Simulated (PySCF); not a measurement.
**TeAt and its ions**

PBE0; basis Te cc-pVDZ-PP with ECP28, At cc-pVDZ-PP with ECP60; scalar-relativistic core potentials; PySCF 2.14. Neutral (UKS): doublet (π ↑), Re = 2.762 Å, ωe = 188 cm⁻¹, De = 1.94 eV, HOMO -6.04 eV, LUMO -4.23 eV.

TeAt⁺ (UKS): triplet (π ↑↑), Re = 2.668 Å, ωe = 217 cm⁻¹. The energies at the minima are -530.52959 hartree for TeAt and -530.23270 for TeAt⁺.

Work out the adiabatic ionisation energy, without and with harmonic zero-point energies (1 hartree = 27.2114 eV, 1 eV = 8065.5 cm⁻¹), and the change of the bond length.

At PBE0: 0.29689 hartree = 8.079 eV between the minima; the zero-point term (217.0 − 188.0)/2 cm⁻¹ = +0.002 eV makes it 8.081 eV. Re changes by -9.4 pm against the neutral. The electron leaves a π orbital, and the shorter bond of the ion fits an antibonding orbital, or a change in how ionic the bond is.

These are scalar-relativistic numbers at best; spin–orbit coupling would shift them, the dissociation energy most. States were picked by a PBE0 search and need not be the measured ground states.
